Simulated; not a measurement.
Geometry (Å), basis def2-TZVPD:
```xyz
2

N      0.00000     0.00000    -0.61063
O      0.00000     0.00000     0.53430
```

Output of a run of the program:

```
Functional definition: LC-wPBE
integrals: 0.01 GiB planned
363 factors; their error is unknown
integrals: 0.04 GiB planned
117 factors; integrals over basis functions are off by at most 1.7e-4 eV
mean field: 0.17 GiB planned
mean field evaluation 1: about -3533.3390 eV, gradient 1.3e1 eV
mean field evaluation 2: about -3533.4778 eV, gradient 1.2e1 eV
mean field evaluation 4: about -3533.8657 eV, gradient 4.6e-1 eV
mean field evaluation 8: about -3533.8639 eV, gradient 1.9e-1 eV
mean field evaluation 16: about -3533.8642 eV, gradient 1.5e-4 eV
mean field -3533.86423380 eV, -129.8671152531 hartree, gradient 3.0e-5 eV, S^2 0.752961; 0 other end points of the search recorded, 0 dependent functions left out
the calculation of the forces begins
reference -3533.86423381 eV, -129.8671152533 hartree; 8, 7 occupied and 69, 70 virtual orbitals, 363 factors
Total energy: -3533.86423381 eV, -129.8671152533 hartree
Atom 0 at    -0.000000    -0.000000    -0.610627 Å, force    -0.000000     0.000000     0.851947 eV/Å
Atom 1 at     0.000000     0.000000     0.534298 Å, force     0.000000    -0.000000    -0.851947 eV/Å
Dipole moment:    -0.000000    -0.000000     0.028208 e Å
```

Problem. Write an input that produces this run.

Solution. This is not unique; one that fits is 
Input:
```yaml
crystal:
  periodic: [false, false, false]
  atoms:
    - {symbol: N, position_ang: [-0.00000000, -0.00000000, -0.61062679]}
    - {symbol: O, position_ang: [0.00000000, 0.00000000, 0.53429844]}
basis:
  gaussian:
    orbitals: def2-TZVPD
hamiltonian:
  xc: {name: LC-wPBE}
magnetization: {spin_polarized: true, initial_magnetization: 1}
output: {forces: true}
```
